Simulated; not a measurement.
A nudged elastic band was laid between two geometries of BFH3NO + BrH (9 atoms, charge 0, multiplicity 1).

All numbers below come from an electronic-structure code, RKS PBE-D4/def2-SVP.

```json
{
 "movable images": "5",
 "climbing image": "yes",
 "spring": "5.0 eV/Å²",
 "optimiser": "quadratic models (default)",
 "start path": "through a guess of the saddle point",
 "force threshold": "0.03 eV/Å",
 "iteration limit": "60",
 "end points": "relaxed"
}
```

Image 0:

```xyz
9
Properties=species:S:1:pos:R:3
B 0.136 -0.448 0.196
N 0.192 -0.023 1.593
H -0.623 -0.219 2.181
H 1.061 -0.215 2.102
F 1.241 -0.986 -0.341
O -0.949 -0.264 -0.592
H -1.584 0.381 -0.216
Br -1.357 2.679 1.093
H -0.368 1.582 1.427
```

Image 6:

```xyz
9
Properties=species:S:1:pos:R:3
B -0.166 0.332 0.242
N 0.004 0.095 1.858
H -0.110 -0.904 2.091
H 0.931 0.419 2.167
F 0.938 -0.257 -0.349
O -1.433 -0.204 -0.042
H -1.676 -0.037 -0.969
Br -0.028 2.400 0.093
H -0.712 0.643 2.355
```

(1) Which bonds break or form, and what moves?

(2) Give the energies along the band, and the barrier.

(3) What is the geometry of the highest image?

(4) What are the harmonic wavenumbers there?

The band took 38 iterations and of the order of 10 core-minutes.

Results:

(1) Bonds broken: Br8–H9. Bonds formed: B1–Br8, N2–H9. BFH3NO + BrH becomes BBrFH4NO.

(2) The run converged. The highest image is number 2 of 0 to 6, 7.9 kcal/mol above the first end and 16.2 kcal/mol above the last; the last end lies 8.3 kcal/mol below the first. A vibrational analysis at the climbing image gives one clearly imaginary mode, 222i cm⁻¹: a first-order saddle point. The orbitals stay closed-shell, which can raise the energy where a bond breaks towards radicals; this wasn't checked here.

```
image  path coordinate (Å)  energy (kcal/mol)  Br8–H9 (Å)  B1–Br8 (Å)  N2–H9 (Å)
    0                 0.00                0.0        1.51        3.58       1.71
    1                 0.73                1.9        1.55        3.30       1.59
    2                 1.46                7.9        1.95        2.83       1.13
    3                 2.04                0.6        2.19        2.32       1.05
    4                 2.62               -6.5        2.62        2.09       1.03
    5                 3.20               -8.0        2.78        2.08       1.03
    6                 3.78               -8.3        2.94        2.08       1.03
```

(3) 
```xyz
9
Properties=species:S:1:pos:R:3
B 0.013 -0.150 0.178
N 0.067 0.047 1.728
H -0.571 -0.574 2.248
H 1.017 -0.006 2.122
F 1.200 -0.421 -0.362
O -1.154 -0.405 -0.447
H -1.783 0.324 -0.235
Br -0.746 2.556 0.489
H -0.295 1.115 1.725
```

(4) 222i, 134, 225, 274, 316, 369, 445, 489, 693, 854, 893, 966, 1159, 1235, 1433, 1484, 1514, 2086, 3392, 3493, 3540 cm⁻¹.

Time of the run: 5.3 min on 2 threads of Arm Neoverse V2 (shared host), peak memory 0.16 GiB.
